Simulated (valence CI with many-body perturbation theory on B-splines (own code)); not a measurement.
Rf³⁸⁺ in brief

Calculated by relativistic CI+MBPT: six valence electrons over a frozen Dirac-Fock core [Kr] 4d10 4f14, a basis of 9 s, 9 p, 8 d, 6 f, 3 g, 1 h functions for each j, with the one-electron correlation potential Σ1 (screened to all orders), the two-electron term Σ2, the three-electron term Σ3, Breit, model QED; selected single and double excitations, second order for the rest, scaled by the run's own slope (own B-spline code, finite nucleus).

The last digits are not significant, and no measured levels were compared; by estimate large intervals hold to a few tenths of a per cent, small ones and those within an open d or f shell to about a per cent. Among the levels kept, up to 340 cm⁻¹ of a level comes from second order outside the variational space, and about a tenth of that is noise between levels of different J, which matters for small intervals. The list stops below the first excitations out of the core. The start configuration was taken from a lighter ion of the sequence.

Levels are named by their leading jj configuration (3d3/2^4 stands for four electrons in 3d with j = 3/2), which in mixed levels can hold well under half, so a name can repeat and another be missing.

Rates and lifetimes use the calculated energies. Strong lines usually hold to 10 to 20 %, long lifetimes can be off by a factor of two.

(1) What is the ground level?

(2) How well does LS coupling describe the low levels?

(3) Name the longest-lived excited levels whose lifetime is computed, and their main decay.

(4) What are the static dipole polarisabilities of the lowest levels?

(5) What is the ionisation energy?

(6) Where does the other parity begin?

(7) Among levels below 2294500 cm⁻¹, which E1 lines absorb most strongly from the ground level?

Results:

(1) (5s^2 5p1/2^2 5p3/2^2) J=2, composition 68 % 5s²5p⁴ ³P + 32 % 5s²5p⁴ ¹D, g = 1.337.

(2) Among the lowest 14 levels the leading LS term, summed over configurations, holds 56 % on average. For single configurations the figures are 55 % in LS and 98 % in jj coupling. Terms mix most in the J = 3 level at 1164600 cm⁻¹, where the leading one holds 28 %.

(3) (5s^2 5p1/2^2 5p3/2 5d3/2) J=0 at 1156300 cm⁻¹ lives 2.48 s, mostly by M2 to (5s^2 5p1/2^2 5p3/2^2) J=2; (5s^2 5p1/2^2 5p3/2^2) J=0 at 55315 cm⁻¹ lives 200 ms, mostly by E2 to (5s^2 5p1/2^2 5p3/2^2) J=2; (5s^2 5p1/2^2 5p3/2 5d5/2) J=4 at 1371100 cm⁻¹ lives 8.83 μs, mostly by M1 to (5s^2 5p1/2^2 5p3/2 5d3/2) J=3.

(4) (5s^2 5p1/2^2 5p3/2^2) J=2 0.0749; (5s^2 5p1/2^2 5p3/2^2) J=0 0.0749 bohr³, of which the core gives 0.0126.

(5) 1417.7 eV.

(6) At (5s^2 5p1/2^2 5p3/2 5d3/2) J=2, 1139900 cm⁻¹.

(7) to (5s^2 5p1/2^2 5p3/2 5d5/2) J=3 at 6.852 nm, f = 0.941; to (5s 5p1/2^2 5p3/2^3) J=2 at 4.896 nm, f = 0.339; to (5s 5p1/2^2 5p3/2^3) J=1 at 4.721 nm, f = 0.255.

The calculation behind this needed 8.8 min of wall time on one thread of Intel Xeon at 2.3 GHz. The host was shared with other jobs.
